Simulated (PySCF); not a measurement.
Stepwise substitution at one centre (Al H-OH). Isolated molecules, 0 K electronic values unless said otherwise. One relaxed conformer stands for each flexible species; it need not be the lowest. The species with 1 of 3 H replaced has a linear Al–O–H unit here, not the bent one of its minimum, so its levels are not those of the relaxed molecule. Strings in code marks are SMILES.

The LUMO from two functionals at the same geometries (TPSSh-D3(BJ)/def2-TZVP), both in PySCF: PBE-D3(BJ)/def2-TZVP and TPSSh-D3(BJ)/def2-TZVP. 

| species | TPSSh-D3(BJ)/def2-TZVP (eV) |
|---|---|
| 0 of 3 H replaced by OH | -2.01 |
| 1 of 3 H replaced by OH | -1.07 |
| 2 of 3 H replaced by OH | -0.44 |
| 3 of 3 H replaced by OH | -0.77 |

Q: What does PBE-D3(BJ)/def2-TZVP give for each?

A: 
- 0 of 3 H replaced by OH: -2.53
- 1 of 3 H replaced by OH: -1.57
- 2 of 3 H replaced by OH: -0.98
- 3 of 3 H replaced by OH: -1.34
Over these rows, drawn at random from the members with no instability flagged (it was tested for open shells, ions and some series alone), PBE minus TPSSh-D3(BJ): mean -0.53 eV, from -0.57 eV to -0.50 eV.
